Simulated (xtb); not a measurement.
H4GeO4, charge -1, doublet, at a GFN2-xTB geometry (a state made from the parent by changing its charge; the spin is typed, not shown lowest).

The xtb input:
```
$ xtb mol.xyz --gfn 0 --chrg -1 --uhf 1 --json

# file mol.xyz
9

O      0.48967851     1.35799753    -0.98453359
Ge     0.09061734    -0.24082060    -0.04391532
O     -1.12653518     0.33448439     1.29316952
O     -1.42526134    -0.85147881    -1.34349784
O      1.78408963    -0.10212726     1.16960110
H     -0.20776662     1.41946446    -1.63101439
H     -0.56105738     0.62372796     2.00360483
H     -2.17725180    -0.82672429    -0.75779832
H      2.27054805     0.57878436     0.71258474
```

Problem. What does this run give for the total energy, partial charges in atom order?

Solution. 
| Quantity | Result |
|---|---|
| total energy | -18.6701 Eh |
| partial charges in atom order | O1 -0.75, Ge2 0.81, O3 -0.75, O4 -0.79, O5 -0.79, H6 0.31, H7 0.31, H8 0.32, H9 0.32 |
